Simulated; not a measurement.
`OCBBr` → `COBBr`  (isomerisation)

Calculated with an electronic-structure code (gas phase, PBE0-D4/def2-TZVP geometries, no zero-point term in ΔE). CCSD(T)/CBS is the MP2 limit (def2-TZVPP, def2-QZVPP) plus CCSD(T) − MP2 in def2-TZVPP, frozen cores. DFT in def2-TZVPP. For Br outer-core shells are correlated without core-valence functions, which leaves a few kJ/mol of doubt a bond. Scalar relativity is left out up to krypton. Each species was taken in one conformer, which may not be the lowest.

```tsv
level	ΔE (kJ/mol)	difference from CCSD(T)/CBS
LDA (SPW92)	-127.9	7.8
revPBE-D4	-127.6	8.1
r2SCAN0-D4	-135.8	-0.1
ωB97X-V	-136.2	-0.5
B2PLYP	-142.8	-7.1
PBE	-130.0	5.7
r2SCAN	-135.6	0.1
r2SCANh	-135.8	-0.1
CAM-B3LYP	-143.6	-7.9
LC-ωPBE	-135.2	0.5
CCSD/def2-SVP	-157.9	-22.2
SCS-MP2/def2-TZVPP	-143.7	-8.0
CCSD/def2-TZVPP	-139.9	-4.2
HF/def2-QZVPP	-151.8	-16.1
MP2/def2-QZVPP	-138.8	-3.1
CCSD/CBS(def2)	-136.5	-0.8
CCSD(T)/CBS	-135.7	0
```

Largest T1 diagnostic among the species: 0.011.

In def2-TZVPP, CCSD(T) changes the Hartree–Fock value by +11.9 kJ/mol (the triples alone add +0.8 kJ/mol) and MP2 changes it by +10.6 kJ/mol. From BLYP to BHLYP (50 % exact exchange), in def2-TZVPP and without D4, ΔE moves by −3.1 kJ/mol. At CCSD(T), def2-SVP lies −22.8 kJ/mol from the extrapolated value and def2-TZVPP −3.4 kJ/mol.

CCSD(T)/CBS has its own doubt, a few kJ/mol and more with outer-core shells, so smaller differences from it don't rank the levels.

Wall-clock times of runs on species here (8 atoms): revPBE-D4/def2-TZVPP single point (2 runs), 1 to 2.5 s each; LC-wPBE/def2-TZVPP single point, 3.6 s; MP2/def2-QZVPP single point (2 runs), 9 to 27 s each; PBE0-D4/def2-TZVP vibrational analysis (2 runs), 51 s to 2.4 min each. They ran on 2 threads of Arm Neoverse V1 (where recorded). Some hosts were shared with other jobs. The program was a development build.
